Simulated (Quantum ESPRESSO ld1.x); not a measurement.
Q: Lr IV, configuration [Rn] 5f14. Calculated with ld1.x of Quantum ESPRESSO 7.5: Dirac Kohn-Sham, BP86, spin-unpolarised, spherical densities, point nucleus. Some entries of the table are withheld. Estimate them.

orbital,occ.,eigenvalue (hartree),<1/r> (bohr^-1),<r> (bohr)
1s1/2,2,-5655.29,154.8,0.01138
2s1/2,2,-1105.46,40.22,0.04689
2p1/2,2,-1068.79,39.97,0.03730
2p3/2,4,-817.117,26.01,0.04918
3s1/2,2,-289.286,14.34,0.1231
3p1/2,2,-272.807,14.19,0.1149
3p3/2,4,-213.112,10.47,0.1361
3d3/2,4,-188.613,10.38,0.1165
3d5/2,6,-177.461,9.734,0.1225
4s1/2,2,-79.0095,6.131,0.2651
4p1/2,2,-71.3841,6.001,0.2619
4p3/2,4,-54.9658,4.732,0.3018
4d3/2,4,(1),4.561,(2)
4d5/2,6,(3),4.333,(4)
4f5/2,6,-25.2387,4.103,0.2873
4f7/2,8,-24.4329,4.017,0.2926
5s1/2,2,(5),2.794,0.5350
5p1/2,2,-16.0155,2.673,0.5498
5p3/2,4,-11.6540,2.182,0.6330
5d3/2,4,-7.10396,1.964,0.6869
5d5/2,6,-6.46799,1.870,0.7148
6s1/2,2,-3.54426,1.160,1.172
6p1/2,2,-2.57640,1.034,1.295
6p3/2,4,-1.88623,0.8264,1.558
5f5/2,6,-1.42341,1.371,0.9692
5f7/2,8,-1.32538,1.328,1.001
7s1/2,0,-0.92739,0.4552,2.802
6d3/2,0,-0.89532,(6),2.174
6d5/2,0,-0.84858,(7),2.281

A: 
(1) 4d3/2 eigenvalue (hartree): -43.3681
(2) 4d3/2 <r> (bohr): 0.2947
(3) 4d5/2 eigenvalue (hartree): -40.5169
(4) 4d5/2 <r> (bohr): 0.3059
(5) 5s1/2 eigenvalue (hartree): -19.2019
(6) 6d3/2 <1/r> (bohr^-1): 0.5785
(7) 6d5/2 <1/r> (bohr^-1): 0.5485

Run time: the calculation behind this took 0.92 s of wall time on one thread (processor not recorded).
